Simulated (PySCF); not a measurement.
Related species of one series. The calculation used core-valence-separated Tamm–Dancoff BHandHLYP/aug-pcX-1 (pcseg-1 on H, def2-SVPD on Si) in PySCF, non-relativistic, gas phase, PBE0-D3(BJ)/def2-SVP geometry. No empirical shift is added; at this level the pattern usually sits a few eV under experiment. One conformer each. Roots within 0.03 eV on the same or equivalent atoms are summed; «strongest» means within the roots computed.

Question: Order them by the first intense line (a tenth or more of the edge's strongest) of the carbon K edge, lowest first.
A. `[NH2:1][C:2](=[O:3])[SiH3:4]`
B. `[SiH3:1][c:2]1[cH:3][cH:4][n:5][cH:6][cH:7]1`
C. `[O:1]=[C:2]([SiH3:3])[C:4]([F:5])([F:6])[F:7]`
D. `[CH3:1][C:2]([CH3:3])([CH3:4])[SiH3:5]`

Answer: B (282.49 eV), C (282.69 eV), A (284.31 eV), D (285.42 eV).

| SMILES | E (eV) | f | core hole on | site | polarised | strongest line (eV) | its f |
| --- | --- | --- | --- | --- | --- | --- | --- |
| [SiH3]c1ccncc1 | 282.49 | 0.054 | C2 | substituted aromatic carbon | normal to the local trigonal plane (1s→π*) | 283.32 | 0.080 |
| O=C([SiH3])C(F)(F)F | 282.69 | 0.072 | C2 | carbonyl carbon | normal to the local trigonal plane (1s→π*) | 282.69 | 0.072 |
| NC(=O)[SiH3] | 284.31 | 0.078 | C2 | carbonyl carbon | normal to the local trigonal plane (1s→π*) | 284.31 | 0.078 |
| CC(C)(C)[SiH3] | 285.42 | 0.032, sum of 3 | C1/C3/C4 | methyl carbon | – | 286.19 | 0.096, sum of 3 |

The range is 2.93 eV. The lines marked π* (up to 284.31 eV) lie below the first intense lines of the neutral species whose SMILES has no multiple bond at carbon (from 285.42 eV).

Run times: 4 timed runs behind this (inputs of 9 to 17 atoms) took 9.2 to 24 s of wall time each, on one thread of AMD EPYC 7B13 or Arm Neoverse V2 (where recorded). Some hosts were shared with other jobs.
